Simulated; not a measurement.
Task: Coulomb parameter of the 5f shell of the uranium ion U+ in the model configuration [Rn] 5f4 7s1, as a second difference U = [E(n + 0.25) + E(n - 0.25) - 2 E(n)] / (0.25)^2 with all orbitals relaxed. "Bare": the charge of the atom changes with n. "Screened": the 7s shell takes up the change at fixed total charge, which measures U(5f,5f) + U(7s,7s) - 2 U(5f,7s). Calculated with a radial shooting solver on a logarithmic mesh with Libxc functionals: scalar-relativistic Kohn-Sham, LDA (Slater exchange, Perdew-Wang correlation), spin-unpolarised, spherical densities, finite nucleus; Fermi nuclear charge, rms radius 5.8571 fm. Estimate both.

Result: U(bare) = 9.922 eV, U(screened by 7s) = 2.423 eV, against the Slater integral F0(5f,5f) = 15.897 eV with frozen orbitals.

Cost: 5 timed runs behind this took 0.17 s of wall time each, on one thread (processor not recorded).
